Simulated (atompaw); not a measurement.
# Plane-wave convergence, PAW (atompaw) potential for Al (Z = 13)

aluminium (Al), PAW, made with atompaw 4.2.0.5 (PBE, scalar-relativistic). Core [He], reference 2s2 2p6 3s2 3p1. Waves: 2s (bound): rc 1.26 bohr; 3s (bound): rc 1.00 bohr; 2p (bound): rc 0.75 bohr; 3p (bound): rc 1.25 bohr; 3d channel at 0.45 Ry: rc 1.30 bohr. Local part: bessel scheme, radius 1.25 bohr. Core correction: smooth core density matched at 0.95 bohr. Augmentation charge: sinc compensation charge, radius 1.05 bohr; PAW radius 1.30 bohr; waves and projectors: custom rrkj gramschmidtortho.

The pseudo-atom Hamiltonian at the reference potential is diagonalised in spherical Bessel functions j_l(qr) that vanish at 20 bohr, with q² up to the cutoff. All-electron valence levels (Ry): 2s -7.9500, 3s -0.5698, 2p -5.1187, 3p -0.1993.

Problem. How do the lowest levels (Ry) of each channel move with the cutoff, and are there ghosts?

Solution.

```json
{"cutoff (Ry)": "8", "s #1": "-6.8842", "s #2": "-0.3867", "p #1": "-2.7344", "p #2": "-0.0594", "p #3": "0.0520", "d #1": "0.0454", "f #1": "0.1021", "f #2": "0.2242", "Σ f·Δε (mRy)": "16942.6"}
{"cutoff (Ry)": "21", "s #1": "-7.8962", "s #2": "-0.5020", "p #1": "-4.2098", "p #2": "-0.1015", "p #3": "0.0397", "d #1": "0.0452", "f #1": "0.1021", "f #2": "0.2242", "Σ f·Δε (mRy)": "5793.8"}
{"cutoff (Ry)": "50", "s #1": "-7.9496", "s #2": "-0.5521", "p #1": "-4.3979", "p #2": "-0.1263", "p #3": "0.0346", "d #1": "0.0452", "f #1": "0.1021", "f #2": "0.2242", "Σ f·Δε (mRy)": "4433.9"}
{"cutoff (Ry)": "90", "s #1": "-7.9500", "s #2": "-0.5694", "p #1": "-5.0217", "p #2": "-0.1983", "p #3": "0.0243", "d #1": "0.0452", "f #1": "0.1021", "f #2": "0.2242", "Σ f·Δε (mRy)": "583.6"}
{"cutoff (Ry)": "180", "s #1": "-7.9500", "s #2": "-0.5698", "p #1": "-5.1174", "p #2": "-0.1993", "p #3": "0.0242", "d #1": "0.0452", "f #1": "0.1021", "f #2": "0.2242", "Σ f·Δε (mRy)": "7.2"}
{"cutoff (Ry)": "350", "s #1": "-7.9500", "s #2": "-0.5698", "p #1": "-5.1185", "p #2": "-0.1993", "p #3": "0.0242", "d #1": "0.0452", "f #1": "0.1021", "f #2": "0.2242", "Σ f·Δε (mRy)": "0.2"}
{"cutoff (Ry)": "400", "s #1": "-7.9500", "s #2": "-0.5698", "p #1": "-5.1186", "p #2": "-0.1993", "p #3": "0.0242", "d #1": "0.0452", "f #1": "0.1021", "f #2": "0.2242", "Σ f·Δε (mRy)": "0.0"}
```

Result: no extra level below or beside the all-electron valence levels (s, p, d, f tested); 10 mRy is reached at 160 Ry and 1 mRy at 260 Ry.

Time and hardware: the atompaw run behind this took 2.2 s of wall time on one thread (processor not recorded).
